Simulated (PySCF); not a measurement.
Isomers of C11H12, from PySCF, PBE0-D3(BJ)/def2-SVP geometry optimisation, gas phase. One conformer each, no zero-point energy, no frequencies.

Problem. Which is lowest in electronic energy at this level?
A. `[cH:1]1[cH:2][c:3]2[c:4]([c:5]([CH:6]3[CH2:7][CH2:8][CH2:9]3)[cH:10]1)[CH2:11]2` with C4–C5–C6–C7 71°, C5–C6–C7–C8 -143°, C6–C7–C8–C9 20°, C7–C8–C9–C6 -20°, C5–C6–C9–C8 142°: A = 2408, B = 762.3, C = 633.9 MHz, dipole 0.42 D
B. `[CH2:1]=[CH:2][c:3]1[cH:4][cH:5][cH:6][c:7]([CH:8]2[CH2:9][CH2:10]2)[cH:11]1` with C1–C2–C3–C4 -1°, C6–C7–C8–C9 -34°: A = 2940, B = 603.0, C = 520.8 MHz, dipole 0.68 D
C. `[CH2:1]=[CH:2][C@H:3]([CH3:4])[c:5]1[cH:6][cH:7][c:8]2[c:9]([cH:10]1)[CH2:11]2` with C1–C2–C3–C4 -116°, C2–C3–C5–C6 -111°: A = 2312, B = 661.2, C = 631.6 MHz, dipole 0.30 D
D. `C=CC#C/C=C/C#CC(C)C`: A = 5079, B = 256.4, C = 247.5 MHz, dipole 0.91 D
E. `[CH:1]#[C:2][CH2:3][CH2:4][CH2:5][c:6]1[cH:7][cH:8][cH:9][cH:10][cH:11]1` with C2–C3–C4–C5 -60°, C3–C4–C5–C6 -61°, C4–C5–C6–C7 -81° (5-phenyl-1-pentyne): A = 2142, B = 690.3, C = 584.8 MHz, dipole 0.64 D
F. `[CH2:1]=[CH:2][C:3]1=[CH:4][C@@H:5]2[C:6]([C:7](=[CH2:8])[CH3:9])=[CH:10][C@H:11]12` with C1–C2–C3–C4 177°, C5–C6–C7–C8 1°: A = 2615, B = 641.6, C = 578.9 MHz, dipole 0.39 D

Solution. B. That is `C=Cc1cccc(C2CC2)c1`, 15.2 kcal/mol below the next.

| SMILES | mapped SMILES | E (Eh) | relative (kcal/mol) | relative (kJ/mol) | dipole (D) |
| --- | --- | --- | --- | --- | --- |
| C=Cc1cccc(C2CC2)c1 | [CH2:1]=[CH:2][c:3]1[cH:4][cH:5][cH:6][c:7]([CH:8]2[CH2:9][CH2:10]2)[cH:11]1 | -425.55722 | 0.0 | 0.0 | 0.68 |
| C#CCCCc1ccccc1 | [CH:1]#[C:2][CH2:3][CH2:4][CH2:5][c:6]1[cH:7][cH:8][cH:9][cH:10][cH:11]1 | -425.53292 | 15.2 | 63.8 | 0.64 |
| c1cc2c(c(C3CCC3)c1)C2 | [cH:1]1[cH:2][c:3]2[c:4]([c:5]([CH:6]3[CH2:7][CH2:8][CH2:9]3)[cH:10]1)[CH2:11]2 | -425.49123 | 41.4 | 173.3 | 0.42 |
| C=C[C@H](C)c1ccc2c(c1)C2 | [CH2:1]=[CH:2][C@H:3]([CH3:4])[c:5]1[cH:6][cH:7][c:8]2[c:9]([cH:10]1)[CH2:11]2 | -425.48389 | 46.0 | 192.5 | 0.30 |
| C=CC1=C[C@@H]2C(C(=C)C)=C[C@H]12 | [CH2:1]=[CH:2][C:3]1=[CH:4][C@@H:5]2[C:6]([C:7](=[CH2:8])[CH3:9])=[CH:10][C@H:11]12 | -425.45526 | 64.0 | 267.7 | 0.39 |
| C=CC#C/C=C/C#CC(C)C | [CH2:1]=[CH:2][C:3]#[C:4]/[CH:5]=[CH:6]/[C:7]#[C:8][CH:9]([CH3:10])[CH3:11] | -425.42742 | 81.4 | 340.8 | 0.91 |

As drawn, the lowest has an aromatic ring and a three-membered ring, which the highest lacks; the highest has a C≡C bond, which the lowest lacks.

Run times: 6 timed runs behind this (PBE0-D3(BJ)/def2-SVP geometry optimisation; inputs of 23 atoms) needed 3.3 to 6.8 min of wall time each (median 4.8 min), on 1 to 2 threads of Arm Neoverse V1 or Intel Xeon at 2.5 GHz (where recorded). Some hosts were shared with other jobs.
